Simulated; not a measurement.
A set of 12 reactions (substitution), with CCSD(T)/CBS values in kJ/mol:

```tsv
reaction	ΔE
`CC(=N)C[SiH3]` + HBr → `CC(=N)CBr` + SiH₄	50.2
`NBCN` + `N[SiH3]` → `NCN[SiH3]` + `BN`	43.4
`CC(S)=[Se]` + `OCC=S` → `COCC=S` + `SC=[Se]`	71.5
`NCBCl` + `O=CO` → `NCOC=O` + `BCl`	54.4
`CBN` + `OCCO` → `COCCO` + `BN`	82.5
`[CH3][GeH]([F])[SH]` + `N/C=C/C=O` → `CN/C=C/C=O` + `[F][GeH2][SH]`	74.3
`N#C[SiH2]P` + `CCO` → `CCOC#N` + `[SiH3]P`	109.0
`NCBCl` + `CCN` → `CCNCN` + `BCl`	56.0
`C=C(Cl)C(C)=O` + `O[SiH3]` → `C=C(Cl)O[SiH3]` + `CC=O`	55.2
`C/N=C\CCl` + `[SiH]S` → `CS[SiH]` + `N=CCCl`	-28.9
`CBCO` + H₂Te → `OC[TeH]` + `BC`	34.6
`C=C[SiH](N)CC` + `B[NH][GeH3]` → `B[N]([GeH3])C=C` + `CC[SiH2]N`	42.5
```

Gas-phase electronic energies from the program, PBE0-D4/def2-TZVP geometries. CCSD(T)/CBS adds triple-zeta CCSD(T) − MP2 to the extrapolated MP2 energy (def2 sets, frozen cores). This one scheme is used for every species. Double bonds are as drawn, so ΔE can hold a change between cis and trans. Functionals use def2-TZVPP. B3LYP here is the variant with VWN-RPA as its local correlation; programs differ in this. Elements past krypton have def2 core potentials. For Br, Ge, Se, Te outer-core shells are correlated without core-valence functions, which leaves a few kJ/mol of doubt a bond. Scalar relativity is left out up to krypton. One conformer a species, not always the lowest.

Give the mean, mean absolute and largest difference (level minus CCSD(T)/CBS, kJ/mol) for: PBE-D4, r2SCAN-D4, PBE0-D4, B3LYP-D4, ωB97X-V, ωB97M-V, r2SCAN, PBE0, B3LYP, HF/def2-QZVPP, MP2/def2-QZVPP, SCS-MP2/def2-QZVPP, HF/CBS(def2), CCSD/CBS(def2). (An estimate is asked.)

The calculation gave: 
```json
{"level": "PBE-D4", "mean": "-2.7", "mean absolute": "5.9", "largest": "-22.5"}
{"level": "r2SCAN-D4", "mean": "-1.3", "mean absolute": "4.5", "largest": "-19.0"}
{"level": "PBE0-D4", "mean": "-1.0", "mean absolute": "5.3", "largest": "-18.2"}
{"level": "B3LYP-D4", "mean": "-4.2", "mean absolute": "5.4", "largest": "-15.3"}
{"level": "ωB97X-V", "mean": "-3.5", "mean absolute": "5.3", "largest": "-14.8"}
{"level": "ωB97M-V", "mean": "-0.4", "mean absolute": "3.4", "largest": "9.7"}
{"level": "r2SCAN", "mean": "-1.4", "mean absolute": "4.7", "largest": "-18.9"}
{"level": "PBE0", "mean": "-1.1", "mean absolute": "5.3", "largest": "-18.1"}
{"level": "B3LYP", "mean": "-4.4", "mean absolute": "6.4", "largest": "-15.3"}
{"level": "HF/def2-QZVPP", "mean": "-6.4", "mean absolute": "10.1", "largest": "-19.3"}
{"level": "MP2/def2-QZVPP", "mean": "1.3", "mean absolute": "2.5", "largest": "6.9"}
{"level": "SCS-MP2/def2-QZVPP", "mean": "-1.9", "mean absolute": "2.4", "largest": "-3.9"}
{"level": "HF/CBS(def2)", "mean": "-6.4", "mean absolute": "10.1", "largest": "-19.3"}
{"level": "CCSD/CBS(def2)", "mean": "0.5", "mean absolute": "1.1", "largest": "3.0"}
```

The largest T1 diagnostic in the set is 0.017, for `SC=[Se]` (customary mark 0.02).

CCSD(T)/CBS is a level of theory with its own doubt, and the functionals carry their triple-zeta basis error, so these figures describe this set and don't rank the functionals.

Wall times of runs on species here (2 to 17 atoms): PBE-D4/def2-TZVPP single point (45 runs), 0.3 to 9.5 s each on 2 to 4 threads, plus one NVIDIA H100 GPU for 2 of the runs; B3LYP-D4/def2-TZVPP single point (45 runs), 0.35 to 11 s each on 2 to 4 threads, plus one NVIDIA H100 GPU for 2 of the runs; B97M-V/def2-TZVPP single point (34 runs), 0.9 to 11 s each on 2 to 4 threads, plus one NVIDIA H100 GPU for one of the runs; CCSD(T)/def2-QZVPP single point (11 runs), 3 s to 8 min each on 2 to 4 threads, plus one NVIDIA H100 GPU for 3 of the runs; PBE0-D4/def2-TZVP relaxation (45 runs), 1.4 to 99 s each on 2 to 4 threads, plus one NVIDIA H100 GPU for 3 of the runs; PBE0-D4/def2-TZVP vibrational analysis (33 runs), 1.5 s to 3.6 min each on 2 to 4 threads. They ran on various AMD EPYC, Arm Neoverse and Intel Xeon processors (where recorded). Some hosts and some GPUs were shared, and the program was a development build.
